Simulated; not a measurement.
`N[SiH2][InH2]` + ethanol → `CC[O][InH2]` + `N[SiH3]` at 600 K and 1 bar (cleavage of the In–Si bond).

Isolated molecules relaxed with PBE0-D4/def2-TZVP; ΔE leaves out vibrations. CBS: MP2 limit from def2 TZ/QZ plus the TZ coupled-cluster correction, frozen cores. This one scheme is used for every species. Elements past krypton have def2 core potentials. For In outer-core shells are correlated without core-valence functions, which leaves a few kJ/mol of doubt a bond. One conformer a species, not always the lowest.

```tsv
species	CCSD(T)/CBS energy (Eh)	H − E (kJ/mol)	S (J/(mol·K))
`N[SiH2][InH2]`	-537.19857	202.2	436.7
`CCO`	-154.88256	250.6	328.9
`CC[O][InH2]`	-345.28422	273.4	440.3
`N[SiH3]`	-346.80422	170.6	320.8
```

H − E and S are ideal-gas, rigid-rotor, harmonic terms from PBE0-D4/def2-TZVP, for one conformer and one mirror image of each species. 1 Eh = 2625.50 kJ/mol, R = 8.31446 J/(mol·K).

Problem. By hand: ΔE, ΔH, ΔS and ΔG.

Solution. ΔE = (-345.28422) + (-346.80422) − (-537.19857) − (-154.88256) = -0.00731 Eh = -19.2 kJ/mol. Δ(H − E) = 273.4 + 170.6 − 202.2 − 250.6 = -8.8, so ΔH = -28.0 kJ/mol. ΔS = 440.3 + 320.8 − 436.7 − 328.9 = -4.5 J/(mol·K). ΔG = -28.0 − 600 × (-4.5)/1000 = -25.3 kJ/mol.

Problem. By hand: the equilibrium constant, and the temperature at which ΔG would vanish if ΔH and ΔS stayed fixed.

Solution. log₁₀ K = −ΔG/(RT ln 10) = 2.2. ΔG = 0 at ΔH/ΔS = 6222 K, far beyond where these terms or the molecules hold.

The number of gas molecules stays the same, so ΔS is small and ΔH decides. A doubt of 5 kJ/mol in ΔE shifts log₁₀ K by 0.4 here. Other conformers and mirror images would add mixing entropy, several J/(mol·K) or more a flexible species. Modes under 60 cm⁻¹, often nearly free rotors, make the harmonic entropy too high. These are equilibria of isolated gas molecules and say nothing of rates. Largest T1 diagnostic: 0.016 (customary marks: 0.02 for closed shells, 0.045 for open ones).

Wall-clock times of runs on species here (7 to 11 atoms): PBE0-D4/def2-TZVP relaxation (4 runs), 4 to 51 s each; PBE0-D4/def2-TZVP vibrational analysis (4 runs), 15 s to 5.3 min each. They ran on 2 to 4 threads of Arm Neoverse V2 (where recorded). Some hosts were shared, so the times are rough. The program was a development build.
